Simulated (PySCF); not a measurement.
Al(H)(Me)2(OH2) (C2H9AlO), SMILES O.[CH3][AlH][CH3] (of its parts, which are bonded in the computed structure), neutral, multiplicity 1. Atoms are numbered in the order given.

```xyz
13

Al     0.3880    -0.2634    -0.2059
H      1.7959    -0.0548    -0.9929
C      0.4728    -0.3801     1.7796
H      1.2189     0.3015     2.2449
H      0.7684    -1.4064     2.0910
H     -0.5084    -0.1904     2.2695
C     -1.0825    -1.1833    -1.1526
H     -2.0598    -1.0633    -0.6374
H     -0.8873    -2.2768    -1.2111
H     -1.2096    -0.8307    -2.1983
O     -0.1229     1.7498    -0.3091
H     -0.1220     2.1151     0.5985
H      0.6015     2.2116    -0.7771
```

The structure is a stationary point at PBE-D3(BJ)/def2-SVP. The structure was generated by enumeration; whether it is a known compound was not checked.

Level of theory: PBE-D3(BJ)/def2-SVP (PySCF).

Frequencies are harmonic and unscaled.

```json
[
 {"mode": "1", "ν (cm⁻¹)": "90", "IR (km/mol)": "0.3", "moving atoms (share of kinetic energy)": "H 98 %"},
 {"mode": "2", "ν (cm⁻¹)": "101", "IR (km/mol)": "16.9", "moving atoms (share of kinetic energy)": "H 97 %"},
 {"mode": "3", "ν (cm⁻¹)": "108", "IR (km/mol)": "27.3", "moving atoms (share of kinetic energy)": "H 89 %, O 8 %"},
 {"mode": "4", "ν (cm⁻¹)": "137", "IR (km/mol)": "6.6", "moving atoms (share of kinetic energy)": "H 30 %, O 29 %, C 29 %, Al 12 %"},
 {"mode": "5", "ν (cm⁻¹)": "146", "IR (km/mol)": "7.6", "moving atoms (share of kinetic energy)": "H 41 %, C 31 %, O 17 %, Al 12 %"},
 {"mode": "6", "ν (cm⁻¹)": "169", "IR (km/mol)": "2.8", "moving atoms (share of kinetic energy)": "H 38 %, Al 31 %, C 26 %"},
 {"mode": "7", "ν (cm⁻¹)": "350", "IR (km/mol)": "15.9", "moving atoms (share of kinetic energy)": "O 57 %, Al 32 %, H 9 %"},
 {"mode": "8", "ν (cm⁻¹)": "385", "IR (km/mol)": "180.0", "moving atoms (share of kinetic energy)": "H 95 %"},
 {"mode": "9", "ν (cm⁻¹)": "431", "IR (km/mol)": "143.0", "moving atoms (share of kinetic energy)": "H 88 %, O 10 %"},
 {"mode": "10", "ν (cm⁻¹)": "496", "IR (km/mol)": "32.2", "moving atoms (share of kinetic energy)": "H 92 %"},
 {"mode": "11", "ν (cm⁻¹)": "544", "IR (km/mol)": "5.8", "moving atoms (share of kinetic energy)": "C 58 %, H 29 %, Al 12 %"},
 {"mode": "12", "ν (cm⁻¹)": "574", "IR (km/mol)": "18.6", "moving atoms (share of kinetic energy)": "H 68 %, C 25 %"},
 {"mode": "13", "ν (cm⁻¹)": "632", "IR (km/mol)": "12.6", "moving atoms (share of kinetic energy)": "H 47 %, C 31 %, Al 20 %"},
 {"mode": "14", "ν (cm⁻¹)": "665", "IR (km/mol)": "5.1", "moving atoms (share of kinetic energy)": "H 74 %, C 16 %"},
 {"mode": "15", "ν (cm⁻¹)": "713", "IR (km/mol)": "125.7", "moving atoms (share of kinetic energy)": "H 69 %, C 21 %, Al 11 %"},
 {"mode": "16", "ν (cm⁻¹)": "730", "IR (km/mol)": "162.6", "moving atoms (share of kinetic energy)": "H 72 %, Al 14 %, C 12 %"},
 {"mode": "17", "ν (cm⁻¹)": "755", "IR (km/mol)": "279.3", "moving atoms (share of kinetic energy)": "H 69 %, Al 19 %, C 11 %"},
 {"mode": "18", "ν (cm⁻¹)": "1165", "IR (km/mol)": "26.6", "moving atoms (share of kinetic energy)": "H 79 %, C 21 %"},
 {"mode": "19", "ν (cm⁻¹)": "1169", "IR (km/mol)": "21.3", "moving atoms (share of kinetic energy)": "H 80 %, C 20 %"},
 {"mode": "20", "ν (cm⁻¹)": "1376", "IR (km/mol)": "0.8", "moving atoms (share of kinetic energy)": "H 95 %"},
 {"mode": "21", "ν (cm⁻¹)": "1380", "IR (km/mol)": "0.1", "moving atoms (share of kinetic energy)": "H 95 %"},
 {"mode": "22", "ν (cm⁻¹)": "1385", "IR (km/mol)": "1.7", "moving atoms (share of kinetic energy)": "H 95 %"},
 {"mode": "23", "ν (cm⁻¹)": "1390", "IR (km/mol)": "1.0", "moving atoms (share of kinetic energy)": "H 96 %"},
 {"mode": "24", "ν (cm⁻¹)": "1566", "IR (km/mol)": "68.2", "moving atoms (share of kinetic energy)": "H 93 %"},
 {"mode": "25", "ν (cm⁻¹)": "1770", "IR (km/mol)": "281.4", "moving atoms (share of kinetic energy)": "H 97 %"},
 {"mode": "26", "ν (cm⁻¹)": "2943", "IR (km/mol)": "11.3", "moving atoms (share of kinetic energy)": "H 97 %"},
 {"mode": "27", "ν (cm⁻¹)": "2953", "IR (km/mol)": "7.7", "moving atoms (share of kinetic energy)": "H 97 %"},
 {"mode": "28", "ν (cm⁻¹)": "3031", "IR (km/mol)": "17.3", "moving atoms (share of kinetic energy)": "H 91 %, C 9 %"},
 {"mode": "29", "ν (cm⁻¹)": "3033", "IR (km/mol)": "15.3", "moving atoms (share of kinetic energy)": "H 91 %, C 9 %"},
 {"mode": "30", "ν (cm⁻¹)": "3041", "IR (km/mol)": "15.1", "moving atoms (share of kinetic energy)": "H 91 %, C 9 %"},
 {"mode": "31", "ν (cm⁻¹)": "3051", "IR (km/mol)": "15.9", "moving atoms (share of kinetic energy)": "H 91 %, C 9 %"},
 {"mode": "32", "ν (cm⁻¹)": "3660", "IR (km/mol)": "54.3", "moving atoms (share of kinetic energy)": "H 96 %"},
 {"mode": "33", "ν (cm⁻¹)": "3755", "IR (km/mol)": "117.4", "moving atoms (share of kinetic energy)": "H 93 %"}
]
```
